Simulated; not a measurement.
Values are calculated unless marked as measured or tabulated.
All-electron atom: Bh I in [Rn] 5f14 6d5 7s2. Code: a radial shooting solver on a logarithmic mesh with Libxc functionals. Model: Dirac Kohn-Sham, LDA (Slater exchange, Perdew-Zunger correlation), spin-unpolarised, spherical densities, finite nucleus; open shells fill j = l - 1/2 first; Fermi nuclear charge, rms radius 5.97 fm (estimated from 0.836 A^(1/3) + 0.57 fm).

Spin-orbit splittings of the eigenvalues, e(l+1/2) - e(l-1/2), with zeta = 2 splitting/(2l+1) and mean radii in bohr:

shell  occ.  splitting (eV)  zeta (eV)  <r> j=l-1/2  <r> j=l+1/2
2p        6            8381       5588      0.03456      0.04706
3p        6            2005       1337       0.1075       0.1298
3d       10           362.2      144.9       0.1109       0.1171
4p        6           560.6      373.8       0.2447       0.2862
4d       10           94.83      37.93       0.2782       0.2895
4f       14           27.34      7.812       0.2696       0.2750
5p        6           155.0      103.3       0.5075       0.5919
5d       10           22.44      8.976       0.6344       0.6614
5f       14           4.092      1.169       0.8227       0.8453
6p        6           27.67      18.44        1.148        1.408
6d        5           1.602     0.6408        2.123        2.349
7p        0           1.475     0.9832        3.892        5.309

Run time: the run behind this took 0.21 s of wall time on one thread (processor not recorded).
